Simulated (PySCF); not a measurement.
Several species in one continuum solvent.

Computed with PySCF at PBE0/pcSseg-1, non-relativistic, each on one gas-phase PBE0-D3(BJ)/def2-SVP geometry that isn't relaxed in the solvent. The solvent is an IEF-PCM continuum (van der Waals radii × 1.2). Specific hydrogen bonds and non-electrostatic terms are outside this model.

Problem. Order them by E(solvent) − E(gas) in acetonitrile (ε = 35.69), most negative first (kJ/mol).
A. `[CH3:1][C:2]#[C:3][Si:4]1([N:5]([CH3:6])[CH3:7])[CH2:8][CH2:9]1` with C3–Si4–N5–C6 -81°
B. `[CH2:1]=[C:2]([SiH2:3]/[N:4]=[CH:5]/[CH3:6])[CH:7]1[CH2:8][CH2:9]1` with C1–C2–Si3–N4 2°, C2–Si3–N4–C5 -127°, C1–C2–C7–C8 152°
C. `[CH3:1][CH2:2][c:3]1[cH:4][c:5]([CH3:6])[n:7]([SiH3:8])[cH:9]1` with C1–C2–C3–C4 -68°
D. `[CH:1]#[C:2][C@@H:3]1[CH2:4][Si@@H:5]([NH2:6])[CH2:7][C@H:8]1[CH3:9]` with C4–Si5–N6–H -67° and 159°, C2–C3–C4–Si5 -166°, C3–C4–Si5–N6 -96°, C4–Si5–C7–C8 9°, Si5–C7–C8–C9 -160°

Solution. D (-25.5), B (-19.1), A (-17.6), C (-14.5).

```tsv
SMILES	charge	ΔE (kJ/mol)	polarisation term (kJ/mol)	HOMO shift (eV)	dipole gas (D)	dipole solvent (D)	atoms
C#C[C@@H]1C[Si@@H](N)C[C@H]1C	0	-25.5	-28.0	+0.03	1.71	2.27	22
C=C([SiH2]/N=C/C)C1CC1	0	-19.1	-22.6	-0.11	1.39	1.99	22
CC#C[Si]1(N(C)C)CC1	0	-17.6	-19.9	-0.06	1.72	2.23	22
CCc1cc(C)n([SiH3])c1	0	-14.5	-16.5	-0.13	1.27	1.70	22
```

The polarisation term is half the interaction of the solute with the induced surface charges.

Run times: 8 timed runs behind this (PBE0/pcSseg-1 NMR shielding; inputs of 22 atoms) took 38 to 94 s of wall time each (median 65 s), on one thread of various Arm Neoverse processors. The hosts were shared with other jobs.
